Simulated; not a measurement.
Relaxation of BClFH₅OSi (10 atoms, charge 0, multiplicity 1), to a largest force component of 0.03 eV/Å in at most 50 steps.

The calculation used RHF/6-31G*.

```xyz
10
Properties=species:S:1:pos:R:3
B -0.105 0.468 -0.209
Cl -0.282 -0.474 2.707
F 0.970 -0.299 -0.377
O -1.307 -0.010 -0.556
H -1.316 -0.921 -0.827
Si 0.080 2.342 0.421
H 0.874 2.410 1.677
H 0.788 3.179 -0.573
H -1.235 2.946 0.702
H 0.254 0.719 2.535
```

**Question.** Where does it end, and by what steps?

**Answer.** The run ended unconverged. The force dipped under the threshold on the way, but the program's further checks kept it going. After 49 steps the energy has fallen by 0.363 eV; H10 moved furthest, 1.51 Å.

| step | energy less start (eV) | largest force component (eV/Å) | accepted |
| --- | --- | --- | --- |
| 0 | 0.0000 | 1.554 | yes |
| 2 | -0.2469 | 0.331 | yes |
| 4 | -0.2901 | 0.183 | yes |
| 6 | -0.3003 | 0.124 | yes |
| 8 | -0.3029 | 0.141 | yes |
| 10 | -0.3030 | 0.178 | no |
| 12 | -0.3042 | 0.033 | yes |
| 14 | -0.3046 | 0.012 | yes |
| 16 | -0.3051 | 0.098 | yes |
| 18 | -0.3056 | 0.066 | yes |
| 20 | -0.3061 | 0.144 | yes |
| 22 | -0.3070 | 0.021 | yes |
| 24 | -0.3078 | 0.102 | yes |
| 26 | -0.3085 | 0.033 | yes |
| 28 | -0.3101 | 0.101 | yes |
| 30 | -0.3120 | 0.207 | yes |
| 32 | -0.3162 | 0.413 | yes |
| 34 | -0.3248 | 0.166 | yes |
| 36 | -0.3277 | 0.660 | no |
| 38 | -0.3380 | 0.188 | yes |
| 40 | -0.3400 | 0.413 | yes |
| 42 | -0.3485 | 0.365 | yes |
| 44 | -0.3558 | 0.104 | yes |
| 46 | -0.3597 | 0.131 | yes |
| 48 | -0.3613 | 0.058 | yes |
| 49 | -0.3627 | 0.116 | yes |

```xyz
10
Properties=species:S:1:pos:R:3
B -0.260 0.674 -0.121
Cl 0.151 -1.045 4.000
F 0.424 -0.172 0.661
O -1.098 0.147 -1.024
H -1.122 -0.803 -1.029
Si -0.014 2.698 0.031
H 0.574 3.065 1.336
H 0.897 3.158 -1.040
H -1.312 3.385 -0.124
H 0.482 -0.748 2.810
```

Run time: 80 s on 1 thread of Intel(R) Xeon(R) 6975P-C (Granite Rapids), on a shared host, peak memory 0.19 GiB.
